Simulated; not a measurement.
Wavefunction ladder for C2H6ClOY (`C[O][Y]([CH3])[Cl]`)

```xyz
11

C     1.785   -1.160    1.276
O     1.052   -0.251    0.522
Y     0.118    1.009   -0.704
C    -2.208    0.699   -0.711
Cl    1.155    2.068   -2.700
H     2.859   -1.074    1.068
H     1.479   -2.189    1.055
H     1.633   -0.990    2.348
H    -2.475   -0.296   -1.095
H    -2.735    1.423   -1.346
H    -2.663    0.760    0.288
```

Charge 0, multiplicity 1. Correlated methods include outer-core shells of Y, which these sets cover unevenly. Y takes the def2 core potential. All single points use the PBE0-D4/def2-TZVP geometry. It is one conformer, not always the lowest. Frozen core, restricted reference.

| basis | HF (Eh) | MP2 corr. | CCSD corr. | (T) | CCSD(T) total |
| --- | --- | --- | --- | --- | --- |
| def2-SVP | -651.36135 | -0.78335 | -0.83410 | -0.02215 | -652.21760 |
| def2-TZVPP | ? | -1.04087 | ? | ? | ? |
| def2-QZVPP | ? | -1.15209 | – | – | – |

Q: Fill in the withheld values. (Estimate.)

A: the program gave: def2-TZVPP HF (Eh): -651.70381; def2-TZVPP CCSD corr.: -1.08658; def2-TZVPP (T): -0.04146; def2-TZVPP CCSD(T) total: -652.83185; def2-QZVPP HF (Eh): -651.72748.

Wall-clock times of runs on this molecule (11 atoms): PBE0-D4/def2-SVP single point, 0.65 s; PBE0-D4/def2-QZVPP single point, 3.6 s; PBE0-D4/def2-TZVP relaxation, 43 s; CCSD(T)/def2-TZVPP single point, 1.8 min. They ran on 4 threads of AMD EPYC 9R45. The hosts were shared, so the times are rough. The program was a development build.
